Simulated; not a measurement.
Values are calculated unless marked as measured or tabulated.
The fermium ion Fm+, configuration [Rn] 5f10 6d2 7s1 (not the ground configuration). Code: a radial shooting solver on a logarithmic mesh with Libxc functionals. Model: Dirac Kohn-Sham, PBE, spin-unpolarised, spherical densities, finite nucleus; open shells fill j = l - 1/2 first; Fermi nuclear charge, rms radius 5.89 fm (estimated from 0.836 A^(1/3) + 0.57 fm).

Unscreened Slater integrals over Kohn-Sham orbitals (hartree). Large and small components are both included. Empty in this configuration: 6d5/2.

integral            value
F0(6d3/2,6d3/2)   0.36306
F2(6d3/2,6d3/2)   0.18756
F0(6d3/2,7s1/2)   0.30549
G2(6d3/2,7s1/2)   0.11558
F0(6d3/2,5f7/2)   0.45935
F2(6d3/2,5f7/2)   0.13927
G3(6d3/2,5f7/2)  0.055749
G5(6d3/2,5f7/2)  0.042067
F0(6d3/2,5f5/2)   0.46101
F2(6d3/2,5f5/2)   0.13573
G1(6d3/2,5f5/2)  0.067647
G3(6d3/2,5f5/2)  0.051872
F0(6d3/2,6d5/2)   0.35074
F2(6d3/2,6d5/2)   0.18040
G2(6d3/2,6d5/2)   0.17983
G4(6d3/2,6d5/2)   0.11777
F0(7s1/2,7s1/2)   0.27562
F0(7s1/2,5f7/2)   0.34958
G3(7s1/2,5f7/2)  0.018152
F0(7s1/2,5f5/2)   0.35038
G3(7s1/2,5f5/2)  0.017131
F0(7s1/2,6d5/2)   0.29899
G2(7s1/2,6d5/2)   0.12359
F0(5f7/2,5f7/2)   0.85843
F2(5f7/2,5f7/2)   0.42589
F4(5f7/2,5f7/2)   0.27837
F6(5f7/2,5f7/2)   0.20456
F0(5f7/2,5f5/2)   0.87052
F2(5f7/2,5f5/2)   0.43224
F4(5f7/2,5f5/2)   0.28271
G2(5f7/2,5f5/2)   0.43149
G4(5f7/2,5f5/2)   0.28231
G6(5f7/2,5f5/2)   0.20755
F0(5f7/2,6d5/2)   0.43345
F2(5f7/2,6d5/2)   0.12292
F4(5f7/2,6d5/2)  0.061399
G1(5f7/2,6d5/2)  0.059992
G3(5f7/2,6d5/2)  0.046003
G5(5f7/2,6d5/2)  0.034912
F0(5f5/2,5f5/2)   0.88310
F2(5f5/2,5f5/2)   0.43921
F4(5f5/2,5f5/2)   0.28756
F0(5f5/2,6d5/2)   0.43484
F2(5f5/2,6d5/2)   0.11955
F4(5f5/2,6d5/2)  0.058790
G1(5f5/2,6d5/2)  0.054394
G3(5f5/2,6d5/2)  0.042607
G5(5f5/2,6d5/2)  0.032569
F0(6d5/2,6d5/2)   0.33969
F2(6d5/2,6d5/2)   0.17496
F4(6d5/2,6d5/2)   0.11442

Run time: the calculation behind this needed 0.23 s on one thread (processor not recorded).
